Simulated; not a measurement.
A set of 12 reactions (isomerisation), with CCSD(T)/CBS values in kJ/mol:

```
                                         reaction     ΔE
                             `CC1CCO1` → `C=COCC`  -14.3
`C[C@@H]1CCC[C@@H](O)C1` → `C[C@H]1CC[C@H](O)CC1`   -3.4
                            `C#CBCC` → `C#CB(C)C`  -60.3
                        `CCCCC(C)O` → `CCCC(O)CC`   -0.8
                       `C/C(I)=C\F` → `FC1(I)CC1`   47.7
                          `CC1(F)CC1` → `FC1CCC1`  -12.6
                 `C[O][InH][NH2]` → `NC[O][InH2]`   53.6
         `N[SiH2][SiH2]C=O` → `N[SiH2]C1O[SiH2]1`  -44.6
                `C=CC([SiH3])S` → `C=C([SiH3])SC`   -2.5
                  `C=CC([SiH3])S` → `C=CCS[SiH3]`  -62.7
        `[CH3][In]1[CH2][S]1` → `S/C=[CH]\[InH2]`  116.2
      `F[Si]1([SiH3])CC1` → `FC1([SiH3])C[SiH2]1`  234.4
```

Computed with an electronic-structure code on PBE0-D4/def2-TZVP structures; ΔE is electronic, products minus reactants. CCSD(T)/CBS adds triple-zeta CCSD(T) − MP2 to the extrapolated MP2 energy (def2 sets, frozen cores). Double bonds are as drawn, so ΔE can hold a change between cis and trans. Functionals use def2-TZVPP. B3LYP here is the variant with VWN-RPA as its local correlation; programs differ in this. def2 core potentials past Kr. For I, In outer-core shells are correlated without core-valence functions, which leaves a few kJ/mol of doubt a bond. Each species was taken in one conformer, which may not be the lowest.

Problem. Give the mean, mean absolute and largest difference (level minus CCSD(T)/CBS, kJ/mol) for: PBE0-D4, B3LYP-D4, ωB97M-V, B2PLYP, r2SCAN, PBE0, B3LYP, HF/def2-TZVPP, MP2/def2-TZVPP, SCS-MP2/def2-TZVPP, CCSD/def2-TZVPP, SCS-MP2/def2-QZVPP, HF/CBS(def2), MP2/CBS(def2). (Best estimate.)

Solution. The calculation gave: 
```csv
level,mean,mean absolute,largest
PBE0-D4,-1.8,5.5,-14.9
B3LYP-D4,-2.4,7.0,-21.5
ωB97M-V,-3.6,4.9,-17.2
B2PLYP,-0.9,3.5,-8.5
r2SCAN,-2.6,4.8,-11.0
PBE0,-1.4,5.2,-15.2
B3LYP,-1.6,6.8,18.8
HF/def2-TZVPP,-1.7,10.5,-41.7
MP2/def2-TZVPP,0.5,3.8,-11.9
SCS-MP2/def2-TZVPP,0.1,1.5,4.3
CCSD/def2-TZVPP,-0.3,3.6,-13.4
SCS-MP2/def2-QZVPP,0.4,1.6,-5.2
HF/CBS(def2),-1.7,10.3,-41.1
MP2/CBS(def2),0.9,5.7,19.8
```

The largest T1 diagnostic in the set is 0.016, for `NC[O][InH2]` (customary mark 0.02).

CCSD(T)/CBS is a level of theory with its own doubt, and the functionals carry their triple-zeta basis error, so these figures describe this set and don't rank the functionals.

Wall-clock times of runs on species here (9 to 22 atoms): PBE0-D4/def2-TZVPP single point (23 runs), 0.9 to 6 s each on 2 to 4 threads, plus one NVIDIA H100 GPU for 4 of the runs; B97M-V/def2-TZVPP single point (21 runs), 2.5 to 14 s each on 2 to 4 threads, plus one NVIDIA H100 GPU for 4 of the runs; PBE0-D4/def2-TZVP relaxation (23 runs), 4.9 to 85 s each on 2 to 4 threads, plus one NVIDIA H100 GPU for 4 of the runs; PBE0-D4/def2-TZVP vibrational analysis (17 runs), 51 s to 10 min each on 4 threads. They ran on various AMD EPYC, Arm Neoverse and Intel Xeon processors (where recorded). Some hosts and some GPUs were shared, and the program was a development build.
